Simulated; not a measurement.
An input meant for ZnMe(CN) (C₂H₃NZn) (charge 0, singlet).

```yaml
crystal:
  periodic: [false, false, false]
  atoms:
    - {symbol: Zn, position_ang: [0.000993, 0.005771, -0.556172]}
    - {symbol: C, position_ang: [1.074930, 0.706348, 1.777108]}
    - {symbol: H, position_ang: [0.774930, 0.656348, 1.777108]}
    - {symbol: H, position_ang: [0.192489, -1.029933, 1.758420]}
    - {symbol: H, position_ang: [-0.976732, 0.317624, 1.770505]}
    - {symbol: C, position_ang: [0.004371, 0.026155, -2.482483]}
    - {symbol: N, position_ang: [0.006364, 0.038599, -3.645555]}
basis:
  gaussian: {orbitals: STO-3G}
magnetization: {spin_polarized: true, initial_magnetization: 0}
hamiltonian: {xc: {name: CAM-B3LYP}, dispersion: d3bj, pseudopotentials: {relativity: none}}
```

```sh
$ dft run in.yaml --threads 4 --pin off --events-out ev --progress --plain --max-ram 3916MiB
```

Shortened log:

```
Functional definition: CAM-B3LYP
396 factors; integrals over basis functions are off by at most 1.1e-3 eV
143 factors; integrals over basis functions are off by at most 3.1e-6 eV
mean field evaluation 1: about -50193.9717 eV, gradient 2.7e2 eV
mean field evaluation 2: about -50858.2073 eV, gradient 1.4e2 eV
mean field evaluation 4: about -51020.5289 eV, gradient 8.9e1 eV
mean field evaluation 8: about -51235.4771 eV, gradient 1.1e2 eV
mean field evaluation 16: about -51307.5545 eV, gradient 3.6e0 eV
mean field evaluation 32: about -51312.3675 eV, gradient 3.1e-3 eV
mean field evaluation 64: about -51212.2145 eV, gradient 7.8e1 eV
mean field evaluation 96: about -51309.3144 eV, gradient 5.5e0 eV
mean field evaluation 128: about -51298.9717 eV, gradient 2.6e1 eV
mean field evaluation 160: about -51312.2271 eV, gradient 8.0e-1 eV
mean field evaluation 192: about -51312.3666 eV, gradient 7.9e-2 eV
mean field evaluation 224: about -51312.2190 eV, gradient 2.1e0 eV
mean field evaluation 256: about -51311.2397 eV, gradient 1.3e-1 eV
mean field -51312.36803036 eV, -1885.6947443435 hartree, gradient 7.8e-6 eV, S^2 2.262998; 15 other end points of the search recorded, 0 dependent functions left out
reference -51312.36811197 eV, -1885.6947473424 hartree; 26, 26 occupied and 10, 10 virtual orbitals, 396 factors
Total energy: -51312.48796220 eV, -1885.6991517572 hartree
```

Q: What is wrong with this run?

A: One atom was put on top of another. Self-consistency was reached. The result belongs to that input, not to the species as meant. The unrestricted singlet has broken spin symmetry (⟨S²⟩ up to 2.26).

Cost: the calculation behind this (7 atoms in its input) took 32 s of wall time on 4 threads of Intel Xeon at 2.5 GHz. The host was shared, and the program was a development build.
